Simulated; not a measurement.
## Molecular dynamics of C3H10O2Si

input.yaml

```yaml
crystal:
  periodic: [false, false, false]
  atoms:
    - { symbol: C, position_ang: [0.597231, -2.590104, -0.598703] }
    - { symbol: C, position_ang: [0.828478, -1.224232, 0.107304] }
    - { symbol: O, position_ang: [-0.154411, -0.274045, -0.412809] }
    - { symbol: Si, position_ang: [0.03407, 1.248026, 0.367545] }
    - { symbol: C, position_ang: [-1.181473, 2.36294, -0.522927] }
    - { symbol: O, position_ang: [-0.247931, 1.117559, 2.048768] }
    - { symbol: H, position_ang: [-0.41598, -2.960806, -0.39006] }
    - { symbol: H, position_ang: [0.711156, -2.477024, -1.685772] }
    - { symbol: H, position_ang: [1.326662, -3.330387, -0.240134] }
    - { symbol: H, position_ang: [1.878631, -0.89359, -0.083084] }
    - { symbol: H, position_ang: [0.735455, -1.369852, 1.21075] }
    - { symbol: H, position_ang: [1.398531, 1.737988, 0.282943] }
    - { symbol: H, position_ang: [-2.206546, 1.983032, -0.452606] }
    - { symbol: H, position_ang: [-0.929543, 2.436568, -1.586578] }
    - { symbol: H, position_ang: [-1.170085, 3.376365, -0.107092] }
    - { symbol: H, position_ang: [-1.227245, 0.834861, 2.106656] }
basis:
  gaussian: { orbitals: STO-3G }
hamiltonian:
  xc: r2scan
  dispersion: d4
md:
  timestep: 0.25
  n_steps: 195
  ensemble: nvt_langevin
  temperature: 50.0
  initial_velocities: maxwell_boltzmann
  seed: 974840
  friction: 0.001
scf:
  lower_state_search: "off"
```

Command:

```bash
$ dft run input.yaml --threads 1 --pin off --max-ram 2048MiB --backend cpu --events-out ev --progress --plain --runs-dir out
```

It starts from a relaxed structure.

Output, in part (one step line in 2, the closing report, with atoms numbered from 0):

```
md step     0: t =     0.00 fs  T =    46.9 K  F+E_penalty+E_count = -15056.80171847 eV  E_kin = 0.096945 eV  (13 SCF iters)
md step     2: t =     0.50 fs  T =    45.5 K  F+E_penalty+E_count = -15056.79995502 eV  E_kin = 0.093999 eV  (13 SCF iters)
md step     4: t =     1.00 fs  T =    42.9 K  F+E_penalty+E_count = -15056.79515279 eV  E_kin = 0.088636 eV  (13 SCF iters)
md step     6: t =     1.50 fs  T =    40.6 K  F+E_penalty+E_count = -15056.78840450 eV  E_kin = 0.083999 eV  (12 SCF iters)
md step     8: t =     2.00 fs  T =    37.3 K  F+E_penalty+E_count = -15056.78138365 eV  E_kin = 0.077092 eV  (12 SCF iters)
md step    10: t =     2.50 fs  T =    34.2 K  F+E_penalty+E_count = -15056.77550743 eV  E_kin = 0.070645 eV  (11 SCF iters)
md step    12: t =     3.00 fs  T =    32.7 K  F+E_penalty+E_count = -15056.77131875 eV  E_kin = 0.067728 eV  (11 SCF iters)
md step    14: t =     3.50 fs  T =    32.3 K  F+E_penalty+E_count = -15056.76876347 eV  E_kin = 0.066726 eV  (12 SCF iters)
md step    16: t =     4.00 fs  T =    31.3 K  F+E_penalty+E_count = -15056.76709106 eV  E_kin = 0.064687 eV  (12 SCF iters)
md step    18: t =     4.50 fs  T =    29.9 K  F+E_penalty+E_count = -15056.76538425 eV  E_kin = 0.061837 eV  (12 SCF iters)
md step    20: t =     5.00 fs  T =    29.4 K  F+E_penalty+E_count = -15056.76298608 eV  E_kin = 0.060866 eV  (12 SCF iters)
md step    22: t =     5.50 fs  T =    28.1 K  F+E_penalty+E_count = -15056.75986163 eV  E_kin = 0.058174 eV  (12 SCF iters)
md step    24: t =     6.00 fs  T =    27.1 K  F+E_penalty+E_count = -15056.75649631 eV  E_kin = 0.056009 eV  (12 SCF iters)
md step    26: t =     6.50 fs  T =    25.6 K  F+E_penalty+E_count = -15056.75381253 eV  E_kin = 0.052965 eV  (11 SCF iters)
md step    28: t =     7.00 fs  T =    25.1 K  F+E_penalty+E_count = -15056.75295210 eV  E_kin = 0.051833 eV  (11 SCF iters)
md step    30: t =     7.50 fs  T =    25.7 K  F+E_penalty+E_count = -15056.75441751 eV  E_kin = 0.053086 eV  (12 SCF iters)
md step    32: t =     8.00 fs  T =    27.5 K  F+E_penalty+E_count = -15056.75805299 eV  E_kin = 0.056862 eV  (12 SCF iters)
md step    34: t =     8.50 fs  T =    29.9 K  F+E_penalty+E_count = -15056.76291902 eV  E_kin = 0.061916 eV  (13 SCF iters)
md step    36: t =     9.00 fs  T =    31.4 K  F+E_penalty+E_count = -15056.76762419 eV  E_kin = 0.064905 eV  (13 SCF iters)
md step    38: t =     9.50 fs  T =    32.9 K  F+E_penalty+E_count = -15056.77086865 eV  E_kin = 0.068029 eV  (13 SCF iters)
md step    40: t =    10.00 fs  T =    34.5 K  F+E_penalty+E_count = -15056.77199959 eV  E_kin = 0.071264 eV  (13 SCF iters)
md step    42: t =    10.50 fs  T =    34.1 K  F+E_penalty+E_count = -15056.77099849 eV  E_kin = 0.070533 eV  (13 SCF iters)
md step    44: t =    11.00 fs  T =    32.8 K  F+E_penalty+E_count = -15056.76840853 eV  E_kin = 0.067737 eV  (13 SCF iters)
md step    46: t =    11.50 fs  T =    31.4 K  F+E_penalty+E_count = -15056.76516418 eV  E_kin = 0.064856 eV  (13 SCF iters)
md step    48: t =    12.00 fs  T =    30.0 K  F+E_penalty+E_count = -15056.76238053 eV  E_kin = 0.062111 eV  (13 SCF iters)
md step    50: t =    12.50 fs  T =    30.0 K  F+E_penalty+E_count = -15056.76064762 eV  E_kin = 0.062091 eV  (13 SCF iters)
md step    52: t =    13.00 fs  T =    29.5 K  F+E_penalty+E_count = -15056.76009321 eV  E_kin = 0.061063 eV  (13 SCF iters)
md step    54: t =    13.50 fs  T =    29.8 K  F+E_penalty+E_count = -15056.76019314 eV  E_kin = 0.061629 eV  (13 SCF iters)
md step    56: t =    14.00 fs  T =    29.8 K  F+E_penalty+E_count = -15056.76018714 eV  E_kin = 0.061640 eV  (12 SCF iters)
md step    58: t =    14.50 fs  T =    29.1 K  F+E_penalty+E_count = -15056.75922474 eV  E_kin = 0.060272 eV  (12 SCF iters)
md step    60: t =    15.00 fs  T =    28.3 K  F+E_penalty+E_count = -15056.75716450 eV  E_kin = 0.058445 eV  (12 SCF iters)
md step    62: t =    15.50 fs  T =    26.7 K  F+E_penalty+E_count = -15056.75450867 eV  E_kin = 0.055295 eV  (12 SCF iters)
md step    64: t =    16.00 fs  T =    25.3 K  F+E_penalty+E_count = -15056.75189433 eV  E_kin = 0.052243 eV  (12 SCF iters)
md step    66: t =    16.50 fs  T =    24.5 K  F+E_penalty+E_count = -15056.75024264 eV  E_kin = 0.050695 eV  (13 SCF iters)
md step    68: t =    17.00 fs  T =    24.2 K  F+E_penalty+E_count = -15056.75018511 eV  E_kin = 0.050095 eV  (12 SCF iters)
md step    70: t =    17.50 fs  T =    25.0 K  F+E_penalty+E_count = -15056.75205671 eV  E_kin = 0.051681 eV  (12 SCF iters)
md step    72: t =    18.00 fs  T =    26.7 K  F+E_penalty+E_count = -15056.75536291 eV  E_kin = 0.055225 eV  (12 SCF iters)
md step    74: t =    18.50 fs  T =    28.5 K  F+E_penalty+E_count = -15056.75905753 eV  E_kin = 0.059028 eV  (12 SCF iters)
md step    76: t =    19.00 fs  T =    30.1 K  F+E_penalty+E_count = -15056.76204422 eV  E_kin = 0.062299 eV  (12 SCF iters)
md step    78: t =    19.50 fs  T =    31.4 K  F+E_penalty+E_count = -15056.76352020 eV  E_kin = 0.064890 eV  (12 SCF iters)
md step    80: t =    20.00 fs  T =    31.4 K  F+E_penalty+E_count = -15056.76317520 eV  E_kin = 0.064886 eV  (12 SCF iters)
md step    82: t =    20.50 fs  T =    29.9 K  F+E_penalty+E_count = -15056.76132589 eV  E_kin = 0.061807 eV  (12 SCF iters)
md step    84: t =    21.00 fs  T =    28.5 K  F+E_penalty+E_count = -15056.75850514 eV  E_kin = 0.058879 eV  (12 SCF iters)
md step    86: t =    21.50 fs  T =    27.6 K  F+E_penalty+E_count = -15056.75557431 eV  E_kin = 0.057140 eV  (12 SCF iters)
md step    88: t =    22.00 fs  T =    26.0 K  F+E_penalty+E_count = -15056.75306129 eV  E_kin = 0.053757 eV  (12 SCF iters)
md step    90: t =    22.50 fs  T =    25.4 K  F+E_penalty+E_count = -15056.75088555 eV  E_kin = 0.052455 eV  (12 SCF iters)
md step    92: t =    23.00 fs  T =    24.6 K  F+E_penalty+E_count = -15056.74887270 eV  E_kin = 0.050828 eV  (12 SCF iters)
md step    94: t =    23.50 fs  T =    23.8 K  F+E_penalty+E_count = -15056.74699602 eV  E_kin = 0.049244 eV  (12 SCF iters)
md step    96: t =    24.00 fs  T =    22.8 K  F+E_penalty+E_count = -15056.74486753 eV  E_kin = 0.047141 eV  (12 SCF iters)
md step    98: t =    24.50 fs  T =    21.3 K  F+E_penalty+E_count = -15056.74237478 eV  E_kin = 0.044068 eV  (12 SCF iters)
md step   100: t =    25.00 fs  T =    20.2 K  F+E_penalty+E_count = -15056.73970438 eV  E_kin = 0.041714 eV  (12 SCF iters)
md step   102: t =    25.50 fs  T =    18.6 K  F+E_penalty+E_count = -15056.73725796 eV  E_kin = 0.038490 eV  (12 SCF iters)
md step   104: t =    26.00 fs  T =    18.0 K  F+E_penalty+E_count = -15056.73563513 eV  E_kin = 0.037142 eV  (12 SCF iters)
md step   106: t =    26.50 fs  T =    17.8 K  F+E_penalty+E_count = -15056.73510471 eV  E_kin = 0.036745 eV  (12 SCF iters)
md step   108: t =    27.00 fs  T =    18.3 K  F+E_penalty+E_count = -15056.73602837 eV  E_kin = 0.037797 eV  (12 SCF iters)
md step   110: t =    27.50 fs  T =    19.7 K  F+E_penalty+E_count = -15056.73826860 eV  E_kin = 0.040695 eV  (12 SCF iters)
md step   112: t =    28.00 fs  T =    21.1 K  F+E_penalty+E_count = -15056.74140506 eV  E_kin = 0.043551 eV  (12 SCF iters)
md step   114: t =    28.50 fs  T =    22.3 K  F+E_penalty+E_count = -15056.74487188 eV  E_kin = 0.046218 eV  (12 SCF iters)
md step   116: t =    29.00 fs  T =    24.1 K  F+E_penalty+E_count = -15056.74801992 eV  E_kin = 0.049863 eV  (13 SCF iters)
md step   118: t =    29.50 fs  T =    25.9 K  F+E_penalty+E_count = -15056.75049954 eV  E_kin = 0.053489 eV  (13 SCF iters)
md step   120: t =    30.00 fs  T =    26.6 K  F+E_penalty+E_count = -15056.75216097 eV  E_kin = 0.054971 eV  (13 SCF iters)
md step   122: t =    30.50 fs  T =    27.2 K  F+E_penalty+E_count = -15056.75311648 eV  E_kin = 0.056350 eV  (13 SCF iters)
md step   124: t =    31.00 fs  T =    27.4 K  F+E_penalty+E_count = -15056.75362754 eV  E_kin = 0.056674 eV  (13 SCF iters)
md step   126: t =    31.50 fs  T =    28.4 K  F+E_penalty+E_count = -15056.75387921 eV  E_kin = 0.058750 eV  (13 SCF iters)
md step   128: t =    32.00 fs  T =    28.5 K  F+E_penalty+E_count = -15056.75401706 eV  E_kin = 0.059015 eV  (13 SCF iters)
md step   130: t =    32.50 fs  T =    28.7 K  F+E_penalty+E_count = -15056.75388794 eV  E_kin = 0.059333 eV  (13 SCF iters)
md step   132: t =    33.00 fs  T =    28.6 K  F+E_penalty+E_count = -15056.75327870 eV  E_kin = 0.059096 eV  (13 SCF iters)
md step   134: t =    33.50 fs  T =    27.9 K  F+E_penalty+E_count = -15056.75224125 eV  E_kin = 0.057750 eV  (12 SCF iters)
md step   136: t =    34.00 fs  T =    27.0 K  F+E_penalty+E_count = -15056.75078767 eV  E_kin = 0.055827 eV  (13 SCF iters)
md step   138: t =    34.50 fs  T =    26.2 K  F+E_penalty+E_count = -15056.74902569 eV  E_kin = 0.054192 eV  (13 SCF iters)
md step   140: t =    35.00 fs  T =    25.2 K  F+E_penalty+E_count = -15056.74733380 eV  E_kin = 0.052115 eV  (12 SCF iters)
md step   142: t =    35.50 fs  T =    24.5 K  F+E_penalty+E_count = -15056.74613658 eV  E_kin = 0.050572 eV  (12 SCF iters)
md step   144: t =    36.00 fs  T =    23.9 K  F+E_penalty+E_count = -15056.74565363 eV  E_kin = 0.049442 eV  (13 SCF iters)
md step   146: t =    36.50 fs  T =    24.1 K  F+E_penalty+E_count = -15056.74611125 eV  E_kin = 0.049779 eV  (13 SCF iters)
md step   148: t =    37.00 fs  T =    24.1 K  F+E_penalty+E_count = -15056.74748811 eV  E_kin = 0.049760 eV  (13 SCF iters)
md step   150: t =    37.50 fs  T =    25.3 K  F+E_penalty+E_count = -15056.74932445 eV  E_kin = 0.052350 eV  (13 SCF iters)
md step   152: t =    38.00 fs  T =    26.4 K  F+E_penalty+E_count = -15056.75137436 eV  E_kin = 0.054683 eV  (13 SCF iters)
md step   154: t =    38.50 fs  T =    27.5 K  F+E_penalty+E_count = -15056.75313937 eV  E_kin = 0.056852 eV  (13 SCF iters)
md step   156: t =    39.00 fs  T =    28.6 K  F+E_penalty+E_count = -15056.75441080 eV  E_kin = 0.059086 eV  (13 SCF iters)
md step   158: t =    39.50 fs  T =    28.9 K  F+E_penalty+E_count = -15056.75528432 eV  E_kin = 0.059757 eV  (13 SCF iters)
md step   160: t =    40.00 fs  T =    29.1 K  F+E_penalty+E_count = -15056.75580158 eV  E_kin = 0.060236 eV  (13 SCF iters)
md step   162: t =    40.50 fs  T =    29.1 K  F+E_penalty+E_count = -15056.75605483 eV  E_kin = 0.060194 eV  (13 SCF iters)
md step   164: t =    41.00 fs  T =    28.7 K  F+E_penalty+E_count = -15056.75625106 eV  E_kin = 0.059335 eV  (13 SCF iters)
md step   166: t =    41.50 fs  T =    28.1 K  F+E_penalty+E_count = -15056.75648371 eV  E_kin = 0.058032 eV  (13 SCF iters)
md step   168: t =    42.00 fs  T =    28.3 K  F+E_penalty+E_count = -15056.75656801 eV  E_kin = 0.058565 eV  (13 SCF iters)
md step   170: t =    42.50 fs  T =    28.7 K  F+E_penalty+E_count = -15056.75645507 eV  E_kin = 0.059310 eV  (13 SCF iters)
md step   172: t =    43.00 fs  T =    28.8 K  F+E_penalty+E_count = -15056.75605126 eV  E_kin = 0.059604 eV  (13 SCF iters)
md step   174: t =    43.50 fs  T =    28.9 K  F+E_penalty+E_count = -15056.75547243 eV  E_kin = 0.059788 eV  (12 SCF iters)
md step   176: t =    44.00 fs  T =    28.6 K  F+E_penalty+E_count = -15056.75480519 eV  E_kin = 0.059163 eV  (13 SCF iters)
md step   178: t =    44.50 fs  T =    28.4 K  F+E_penalty+E_count = -15056.75426576 eV  E_kin = 0.058686 eV  (13 SCF iters)
md step   180: t =    45.00 fs  T =    28.5 K  F+E_penalty+E_count = -15056.75401064 eV  E_kin = 0.058931 eV  (13 SCF iters)
md step   182: t =    45.50 fs  T =    28.5 K  F+E_penalty+E_count = -15056.75403403 eV  E_kin = 0.058928 eV  (13 SCF iters)
md step   184: t =    46.00 fs  T =    29.3 K  F+E_penalty+E_count = -15056.75442090 eV  E_kin = 0.060630 eV  (13 SCF iters)
md step   186: t =    46.50 fs  T =    30.2 K  F+E_penalty+E_count = -15056.75496265 eV  E_kin = 0.062370 eV  (13 SCF iters)
md step   188: t =    47.00 fs  T =    30.2 K  F+E_penalty+E_count = -15056.75532498 eV  E_kin = 0.062452 eV  (13 SCF iters)
md step   190: t =    47.50 fs  T =    30.7 K  F+E_penalty+E_count = -15056.75530776 eV  E_kin = 0.063497 eV  (13 SCF iters)
md step   192: t =    48.00 fs  T =    30.6 K  F+E_penalty+E_count = -15056.75478990 eV  E_kin = 0.063203 eV  (13 SCF iters)
md step   194: t =    48.50 fs  T =    30.1 K  F+E_penalty+E_count = -15056.75400434 eV  E_kin = 0.062253 eV  (13 SCF iters)
md step   195: t =    48.75 fs  T =    29.8 K  F+E_penalty+E_count = -15056.75367707 eV  E_kin = 0.061569 eV  (13 SCF iters)
Total energy: -15056.75368503 eV, -553.3254920908 hartree
Atom 0 at     0.604574    -2.623412    -0.490430 Å, force    -0.213591    -0.394319     0.089413 eV/Å
Atom 1 at     0.817780    -1.225462     0.146920 Å, force     0.308388     0.378356     0.308186 eV/Å
Atom 2 at    -0.163296    -0.282977    -0.394979 Å, force    -0.116507    -0.123818    -0.008883 eV/Å
Atom 3 at     0.036290     1.257845     0.352102 Å, force     0.106213     0.086095    -0.296194 eV/Å
Atom 4 at    -1.179977     2.344968    -0.584699 Å, force    -0.063042     0.177075     0.113567 eV/Å
Atom 5 at    -0.204276     1.131093     2.037665 Å, force     0.155458     0.146537     0.027582 eV/Å
Atom 6 at    -0.323082    -3.100640    -0.136511 Å, force     0.030425     0.182370     0.012787 eV/Å
Atom 7 at     0.546697    -2.545927    -1.580263 Å, force    -0.001525     0.134410    -0.212316 eV/Å
Atom 8 at     1.438326    -3.298035    -0.247120 Å, force     0.057946     0.110208     0.100756 eV/Å
Atom 9 at     1.862034    -0.887837    -0.086014 Å, force    -0.090093    -0.116101     0.063235 eV/Å
Atom 10 at     0.755108    -1.302772     1.268484 Å, force     0.009155    -0.085360    -0.332713 eV/Å
Atom 11 at     1.405506     1.747682     0.196259 Å, force    -0.217832    -0.091921     0.143392 eV/Å
Atom 12 at    -2.222935     2.202977    -0.291092 Å, force    -0.058590    -0.064298     0.234264 eV/Å
Atom 13 at    -1.137951     2.104269    -1.641345 Å, force     0.114383    -0.244468    -0.497567 eV/Å
Atom 14 at    -0.962103     3.416728    -0.519303 Å, force     0.105162    -0.050136     0.271589 eV/Å
Atom 15 at    -1.189830     0.893516     2.127344 Å, force    -0.125950    -0.044630    -0.017099 eV/Å
Dipole moment:    -0.105433     0.028224     0.005386 e Å
```

The run went to its last step. The mean temperature of the second half is 47 % below the set value. A run of 0.049 ps of so small a system gives no equilibrium averages. Limits of this set-up: minimal basis.

The same pairs are bonded in the first frame and the last. Pairs count as bonded within 1.25 times the sum of covalent radii (0.12 Å more for H–H).

Last frame:

```xyz
16
Properties=species:S:1:pos:R:3
C 0.605 -2.623 -0.490
C 0.818 -1.226 0.147
O -0.163 -0.283 -0.395
Si 0.036 1.258 0.352
C -1.180 2.345 -0.585
O -0.204 1.131 2.038
H -0.323 -3.101 -0.137
H 0.547 -2.546 -1.580
H 1.438 -3.298 -0.247
H 1.862 -0.888 -0.086
H 0.755 -1.303 1.268
H 1.405 1.748 0.196
H -2.223 2.203 -0.291
H -1.138 2.104 -1.641
H -0.962 3.417 -0.519
H -1.190 0.893 2.127
```

Time of the run: 13 min on 1 thread of Arm Neoverse V1, on a shared host, peak memory 0.22 GiB.
